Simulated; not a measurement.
Ru(C5H4Me)(CO)2(SiCl3) (C8H7Cl3O2RuSi). Charge 0, multiplicity 1. Geometry PBE0-D4/def2-SVP; atoms count from 1.

```tsv
atom	x (Å)	y (Å)	z (Å)
Ru1	-0.167	0.439	0.482
C2	0.046	-1.619	-0.479
C3	0.619	-2.845	0.150
C4	-1.322	-1.237	-0.509
C5	-1.449	-0.037	-1.287
C6	-0.153	0.313	-1.758
C7	0.774	-0.635	-1.240
H8	1.641	-2.671	0.512
H9	0.661	-3.663	-0.587
H10	0.007	-3.184	0.996
H11	-2.138	-1.773	-0.026
H12	-2.374	0.494	-1.511
H13	0.090	1.165	-2.394
H14	1.847	-0.642	-1.427
C15	1.164	0.300	1.782
O16	2.001	0.170	2.553
C17	-1.431	1.010	1.733
O18	-2.236	1.331	2.480
Si19	0.442	2.672	0.235
Cl20	2.237	2.895	-0.806
Cl21	-0.949	3.753	-0.885
Cl22	0.692	3.764	1.985
```

In the def2 sets Ru takes a core potential; there is no spin–orbit coupling.

Q: Estimate the Mulliken populations from the PBE0/def2-SVP orbitals of the program.

A: 
```
atom  charge (e)  d electrons
 Ru1       -0.73         7.34
  C2       -0.20            –
  C3        0.07            –
  C4        0.00            –
  C5        0.00            –
  C6        0.00            –
  C7        0.00            –
  H8        0.06            –
  H9        0.07            –
 H10        0.06            –
 H11        0.06            –
 H12        0.08            –
 H13        0.08            –
 H14        0.07            –
 C15        0.24            –
 O16       -0.04            –
 C17        0.25            –
 O18       -0.04            –
Si19        0.74            –
Cl20       -0.26            –
Cl21       -0.26            –
Cl22       -0.24            –
```
Mulliken values and Mayer orders depend strongly on the basis.

Q: And the Mayer bond orders between bonded heavy atoms (over 0.3)?

A: Ru1–C2 0.33 (2.28 Å); Ru1–C4 0.35 (2.26 Å); Ru1–C5 0.40 (2.24 Å); Ru1–C6 0.37 (2.24 Å); Ru1–C7 0.39 (2.24 Å); Ru1–C15 1.19 (1.87 Å); Ru1–C17 1.19 (1.87 Å); Ru1–Si19 0.84 (2.33 Å); C2–C3 1.11 (1.49 Å); C2–C4 1.21 (1.42 Å); C2–C7 1.10 (1.44 Å); C4–C5 1.09 (1.44 Å); C5–C6 1.13 (1.42 Å); C6–C7 1.13 (1.42 Å); C15–O16 2.35 (1.15 Å); C17–O18 2.35 (1.14 Å); Si19–Cl20 0.99 (2.09 Å); Si19–Cl21 0.99 (2.09 Å); Si19–Cl22 1.04 (2.08 Å).
